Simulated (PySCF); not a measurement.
Finite-field polarisability of Mg⁺ (magnesium, charge +1)

[Ne] 3s1, 2S determinant. Calculation: PySCF 2.14, in ANO-RCC-VTZP (5s4p2d1f, 34 functions); scalar relativity by spin-free X2C-1e. Frozen: 1s2. Energy changes in a uniform field (μhartree):

```csv
axis,F (au),HF,MP2,CCSD,CCSD(T)
x,0.0023,-101.434,-95.196,-95.648,-95.500
x,0.0046,-405.500,-380.635,-382.431,-381.838
```

Q: Derive α along x at CCSD(T) from the two fields.

A: With ΔE = −αF²/2 − γF⁴/24, α = −(16 ΔE(F) − ΔE(2F))/(6F²) = 36.11 bohr³.

Q: And the mean polarisability at each level?

A: HF 38.36, MP2 36.00, CCSD 36.17, CCSD(T) 36.11 bohr³.

The basis has no added diffuse functions, which lowers α.

Timing: the PySCF run behind this took 2.9 s on one thread of Arm Neoverse V1. The host was shared with other jobs. Work shared with other runs, such as the integrals, isn't counted.
